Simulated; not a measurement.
**Nudged elastic band run: ClFGeH₂**

Input:

```yaml
crystal:
  periodic: [false, false, false]
  atoms:
    - { symbol: Ge, position_ang: [0.185704, 0.018466, 0.225119] }
    - { symbol: H, position_ang: [0.205619, -0.06933, 1.752146] }
    - { symbol: F, position_ang: [1.834332, -0.017679, -0.309593] }
    - { symbol: H, position_ang: [-0.461987, 1.256757, -0.397182] }
    - { symbol: Cl, position_ang: [-0.763268, -1.734913, -0.56249] }
basis:
  gaussian: { orbitals: def2-SVP }
hamiltonian:
  xc: pbe0
neb:
  order_check: false
  images: 9
  f_tol: 0.05
  max_iterations: 60
  final_atoms:
    - { symbol: Ge, position_ang: [-0.70927106, 0.62253862, 0.57689839] }
    - { symbol: H, position_ang: [1.23359936, -0.82163064, 0.39089613] }
    - { symbol: F, position_ang: [1.49471527, 0.02204166, 0.74430165] }
    - { symbol: H, position_ang: [-0.33989642, 1.18200076, -0.87422437] }
    - { symbol: Cl, position_ang: [-0.67874715, -1.55164941, -0.1298718] }
  initial_path:
    images:
      - { positions_ang: [[0.185704, 0.018466, 0.225119], [0.205619, -0.06933, 1.752146], [1.834332, -0.017679, -0.309593], [-0.461987, 1.256757, -0.397182], [-0.763268, -1.734913, -0.56249]] }
      - { positions_ang: [[0.14849377, 0.014756, 0.18018052], [0.35807183, -0.05529766, 1.6933411], [1.82992558, -0.0141097, -0.14781089], [-0.51590491, 1.25828738, -0.42070256], [-0.82018626, -1.75033501, -0.59700818]] }
      - { positions_ang: [[0.11128353, 0.011046, 0.13524205], [0.51052465, -0.04126533, 1.63453621], [1.82551915, -0.01054041, 0.01397122], [-0.56982282, 1.25981776, -0.44422312], [-0.87710452, -1.76575702, -0.63152635]] }
      - { positions_ang: [[0.0740733, 0.007336, 0.09030357], [0.66297748, -0.02723299, 1.57573131], [1.82111273, -0.00697111, 0.17575333], [-0.62374073, 1.26134813, -0.46774368], [-0.93402278, -1.78117903, -0.66604453]] }
      - { positions_ang: [[0.03686307, 0.003626, 0.0453651], [0.81543031, -0.01320065, 1.51692641], [1.8167063, -0.00340181, 0.33753544], [-0.67765864, 1.26287851, -0.49126424], [-0.99094104, -1.79660104, -0.70056271]] }
      - { positions_ang: [[-0.00034717, -8.4e-05, 0.00042662], [0.96788314, 0.00083168, 1.45812152], [1.81229988, 0.00016748, 0.49931755], [-0.73157655, 1.26440889, -0.5147848], [-1.0478593, -1.81202306, -0.73508089]] }
      - { positions_ang: [[-0.14213195, 0.12444052, 0.11572097], [1.02102638, -0.16366078, 1.24467644], [1.74878295, 0.00454232, 0.54831437], [-0.65324052, 1.24792726, -0.58667271], [-0.97403687, -1.75994833, -0.61403907]] }
      - { positions_ang: [[-0.28391672, 0.24896505, 0.23101533], [1.07416963, -0.32815324, 1.03123136], [1.68526603, 0.00891715, 0.59731119], [-0.5749045, 1.23144564, -0.65856063], [-0.90021444, -1.7078736, -0.49299725]] }
      - { positions_ang: [[-0.4257015, 0.37348957, 0.34630968], [1.12731287, -0.49264571, 0.81778628], [1.62174911, 0.01329199, 0.64630801], [-0.49656847, 1.21496401, -0.73044854], [-0.82639201, -1.65579887, -0.37195543]] }
      - { positions_ang: [[-0.56748628, 0.49801409, 0.46160404], [1.18045612, -0.65713817, 0.60434121], [1.55823219, 0.01766683, 0.69530483], [-0.41823245, 1.19848239, -0.80233646], [-0.75256958, -1.60372414, -0.25091362]] }
      - { positions_ang: [[-0.70927106, 0.62253862, 0.57689839], [1.23359936, -0.82163064, 0.39089613], [1.49471527, 0.02204166, 0.74430165], [-0.33989642, 1.18200076, -0.87422437], [-0.67874715, -1.55164941, -0.1298718]] }
```

Run as:

```bash
$ dft run input.yaml --threads 1 --pin off --max-ram 2048MiB --backend cpu --events-out ev --progress --plain --runs-dir out
```

Output, in part (warnings, iteration lines, the closing report on the highest movable image, with atoms numbered from 0):

```
NEB end point (image 0): max|allowed force component| = 7.894e-3 eV/Å (the criterion of neb.relax_end_points is 1.000e-2)
NEB end point (image 10): max|allowed force component| = 6.368e-3 eV/Å (the criterion of neb.relax_end_points is 1.000e-2)
NEB iter   1: max|band force component| = 1.919e1 eV/Å  barrier→ = 5.1526 eV  barrier← = 3.7972 eV  Δτ_max = 0.1942 Å  (280 SCF iters)
NEB iter   2: max|band force component| = 1.975e0 eV/Å  barrier→ = 2.6890 eV  barrier← = 1.3336 eV  Δτ_max = 0.1964 Å  (276 SCF iters)
NEB iter   3: max|band force component| = 1.118e0 eV/Å  barrier→ = 2.5022 eV  barrier← = 1.1468 eV  Δτ_max = 0.1911 Å  (254 SCF iters)
NEB iter   4: max|band force component| = 1.032e0 eV/Å  barrier→ = 2.6128 eV  barrier← = 1.2574 eV  Δτ_max = 0.1993 Å  (261 SCF iters)
NEB iter   5: max|band force component| = 4.090e0 eV/Å  barrier→ = 2.7486 eV  barrier← = 1.3932 eV  Δτ_max = 0.1019 Å  (260 SCF iters)
NEB iter   6: max|band force component| = 1.701e0 eV/Å  barrier→ = 2.5399 eV  barrier← = 1.1845 eV  Δτ_max = 0.1047 Å  (256 SCF iters)
NEB iter   7: max|band force component| = 2.143e0 eV/Å  barrier→ = 2.5326 eV  barrier← = 1.1772 eV  Δτ_max = 0.0531 Å  (257 SCF iters)
NEB iter   8: max|band force component| = 8.363e-1 eV/Å  barrier→ = 2.3991 eV  barrier← = 1.0437 eV  Δτ_max = 0.0773 Å  (248 SCF iters)
NEB iter   9: max|band force component| = 5.612e-1 eV/Å  barrier→ = 2.4539 eV  barrier← = 1.0985 eV  Δτ_max = 0.0365 Å  (249 SCF iters)
NEB iter  10: max|band force component| = 1.010e0 eV/Å  barrier→ = 2.4572 eV  barrier← = 1.1018 eV  CI = image 3  Δτ_max = 0.1016 Å  (225 SCF iters)
NEB iter  11: max|band force component| = 9.608e-1 eV/Å  barrier→ = 2.5693 eV  barrier← = 1.2139 eV  CI = image 3  Δτ_max = 0.0200 Å  (240 SCF iters)
NEB iter  12: max|band force component| = 1.040e-1 eV/Å  barrier→ = 2.5697 eV  barrier← = 1.2143 eV  CI = image 3  Δτ_max = 0.0114 Å  (217 SCF iters)
NEB iter  13: max|band force component| = 1.885e-2 eV/Å  barrier→ = 2.5696 eV  barrier← = 1.2142 eV  CI = image 3  Δτ_max = 0.0000 Å  (434 SCF iters)
Total energy: -71762.61381336 eV, -2637.2274151941 hartree
Atom 0 at    -0.259366     0.041076     0.342295 Å, force    -0.008295     0.008164    -0.003431 eV/Å
Atom 1 at     0.972884    -0.065800     1.401230 Å, force     0.004407    -0.002621     0.000950 eV/Å
Atom 2 at     1.743170    -0.008893     0.363432 Å, force     0.003914    -0.002929     0.001801 eV/Å
Atom 3 at    -0.572913     1.198232    -0.641883 Å, force    -0.002378    -0.000247     0.000478 eV/Å
Atom 4 at    -0.883375    -1.711313    -0.757074 Å, force     0.002352    -0.002367     0.000201 eV/Å
Dipole moment:    -0.234775     0.292226     0.228658 e Å
```

It converged. A vibrational analysis at the climbing image gives one clearly imaginary mode, 1325i cm⁻¹: a first-order saddle point. The orbitals stay closed-shell, which can raise the energy where a bond breaks towards radicals; this wasn't checked here.

Final band (atoms are numbered from 1 in the order of the input):

```json
{"image": "0", "path coordinate (Å)": "0.00", "energy (kJ/mol)": "0.0", "Ge1–H2 (Å)": "1.53", "H2–F3 (Å)": "2.63"}
{"image": "1", "path coordinate (Å)": "0.42", "energy (kJ/mol)": "32.5", "Ge1–H2 (Å)": "1.52", "H2–F3 (Å)": "2.23"}
{"image": "2", "path coordinate (Å)": "0.85", "energy (kJ/mol)": "148.2", "Ge1–H2 (Å)": "1.52", "H2–F3 (Å)": "1.75"}
{"image": "3", "path coordinate (Å)": "1.27", "energy (kJ/mol)": "247.9", "Ge1–H2 (Å)": "1.63", "H2–F3 (Å)": "1.29"}
{"image": "4", "path coordinate (Å)": "1.65", "energy (kJ/mol)": "184.4", "Ge1–H2 (Å)": "1.94", "H2–F3 (Å)": "0.98"}
{"image": "5", "path coordinate (Å)": "2.02", "energy (kJ/mol)": "158.0", "Ge1–H2 (Å)": "2.40", "H2–F3 (Å)": "0.93"}
{"image": "6", "path coordinate (Å)": "2.39", "energy (kJ/mol)": "151.7", "Ge1–H2 (Å)": "2.76", "H2–F3 (Å)": "0.93"}
{"image": "7", "path coordinate (Å)": "2.77", "energy (kJ/mol)": "149.6", "Ge1–H2 (Å)": "2.83", "H2–F3 (Å)": "0.93"}
{"image": "8", "path coordinate (Å)": "3.14", "energy (kJ/mol)": "144.9", "Ge1–H2 (Å)": "2.78", "H2–F3 (Å)": "0.93"}
{"image": "9", "path coordinate (Å)": "3.52", "energy (kJ/mol)": "136.6", "Ge1–H2 (Å)": "2.64", "H2–F3 (Å)": "0.93"}
{"image": "10", "path coordinate (Å)": "3.89", "energy (kJ/mol)": "130.8", "Ge1–H2 (Å)": "2.43", "H2–F3 (Å)": "0.95"}
```

The run took 3.5 min on 1 thread of Intel(R) Xeon(R) Platinum 8488C (Sapphire Rapids), on a shared host, peak memory 0.17 GiB.
